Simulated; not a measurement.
Reactions of CH₆BNS, SMILES `CNBS`.

Isolated molecules relaxed with PBE0-D4/def2-TZVP; ΔE leaves out vibrations. CCSD(T)/CBS is the MP2 limit (def2-TZVPP, def2-QZVPP) plus CCSD(T) − MP2 in def2-TZVPP, frozen cores. This one scheme is used for every species. Functionals use def2-TZVPP. Each species was taken in one conformer, which may not be the lowest.

```csv
reaction,CCSD(T)/CBS(def2) (eV)
`CNBS` + CH₃OH → `COBS` + CH₃NH₂,-0.03
`CNBS` + `O[SiH2]F` → `F[SiH2]OBS` + CH₃NH₂,0.08
`CNBS` + `[SiH3]S` → `CS[SiH3]` + `NBS`,-0.21
`CNBS` + NH₃ → `NBS` + CH₃NH₂,0.12
`CNBS` + `OCF` → `CNBOCF` + H₂S,-0.42
`CNBS` + NH₃ → `CNBN` + H₂S,?
`CNBS` + `CB(N)S` → `CSB(C)N` + `NBS`,-0.22
`CNBS` + PH₃ → `PBS` + CH₃NH₂,?
```

Problem. Fill in the missing values. (Best estimate.)

Solution. The program gave: `CNBS` + NH₃ → `CNBN` + H₂S: -0.18 eV; `CNBS` + PH₃ → `PBS` + CH₃NH₂: +1.05 eV.

Largest T1 diagnostic: 0.016, for `PBS`.

Wall-clock times of runs on species here: PBE0-D4/def2-TZVP vibrational analysis (15 runs), 2.9 s to 2.6 min each. They ran on 2 to 4 threads of various AMD EPYC, Arm Neoverse and Intel Xeon processors (where recorded). Some shared hosts; development build.
